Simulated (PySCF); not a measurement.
The aim was a calculation of C2HO (SMILES [CH]=C=O), doublet, at a GFN2-xTB geometry with PySCF with PBE/6-31+G*, TDA.

PySCF was given this input:
```python
from pyscf import gto, scf, dft, tdscf

mol = gto.Mole()
mol.atom = '''
    C     0.020962   -0.291180   -1.196607
    C     0.004407    0.004021    0.017111
    H     0.107673   -0.539854   -2.209945
    O    -0.032486    0.282851    1.160865
'''
mol.basis = '6-31+g*'
mol.charge = 0
mol.spin = 1
mol.verbose = 3
mol.build()

mf = dft.UKS(mol)
mf.xc = 'pbe'
mf.kernel()
td = mf.TDA()
td.nstates = 5
td.analyze()
td.kernel()
```

It wrote (shortened):

```
converged SCF energy = -151.752842103145  <S^2> = 0.75456006  2S+1 = 2.0045549
Traceback (most recent call last):
  File "input.py", line 21, in <module>
  File "site-packages/pyscf/tdscf/uhf.py", line 573, in analyze
TypeError: unsupported operand type(s) for *: 'NoneType' and 'float'
```

Problem. Why isn't this the intended calculation, and what should change?

Solution. td.analyze() was called ahead of td.kernel(). The run stops with an error: `TypeError: unsupported operand type(s) for *: 'NoneType' and 'float'`. Mend: kernel first.
```diff
 td.nstates = 5
+td.kernel()
 td.analyze()
-td.kernel()
```
The mended run converges to -151.75284 Eh.
